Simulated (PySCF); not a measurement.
**Electron correlation in Ra (radium, neutral)**

[Rn] 7p2, high-spin 3P determinant (an excited configuration). All numbers are calculated (PySCF 2.14, scalar relativity by spin-free X2C-1e, in aug-cc-pVDZ-X2C). Frozen: [Rn]; 2 electrons correlated.

With two correlated electrons CCSD is exact within the correlated space (frozen core and kept virtual orbitals).

| level | correlation energy (mhartree) |
| --- | --- |
| CCSD | -23.56 |

Diagnostics: T1 = 0.041, D1 = 0.0579, largest double amplitude 0.823.

Spin-orbit coupling is strong in this species (close to jj coupling), so the high-spin LS determinant is a model state, not a physical level. T1 exceeds 0.03, a sign that the reference determinant is poor. A double-excitation amplitude exceeds 0.15, a sign of near-degeneracy.

Cost of the coupled-cluster step: about 0.9 core-seconds, for 2 correlated electrons.

Spin-orbit coupling is strong in this species, so the high-spin LS determinant is a model state.
